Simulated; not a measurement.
Values are calculated unless marked as measured or tabulated.
All-electron atom: the praseodymium ion Pr4+ in [Kr] 4d10 4f1 5p6 6p2 (not the ground configuration). Code: a radial shooting solver on a logarithmic mesh with Libxc functionals. Model: scalar-relativistic Kohn-Sham, LDA (Slater exchange, Perdew-Wang correlation), spin-polarised, spherical densities, finite nucleus; open shells are filled with parallel spins first (spin-orbit coupling, left out, can overturn this in heavy ions); Fermi nuclear charge, rms radius 4.8919 fm.

X-ray form factor f0, the Fourier transform of the density (f0(0) = 55):

| sin(theta)/lambda (1/angstrom) | f0 (electrons) |
|---|---|
| 0.05 | 54.103 |
| 0.1 | 51.830 |
| 0.15 | 49.003 |
| 0.2 | 46.167 |
| 0.25 | 43.452 |
| 0.3 | 40.831 |
| 0.4 | 35.953 |
| 0.5 | 31.806 |
| 0.6 | 28.352 |
| 0.8 | 22.938 |
| 1 | 19.212 |
| 1.25 | 16.226 |
| 1.5 | 14.015 |
| 2 | 10.153 |

The calculation behind this needed 0.47 s (wall time) on one thread (processor not recorded).
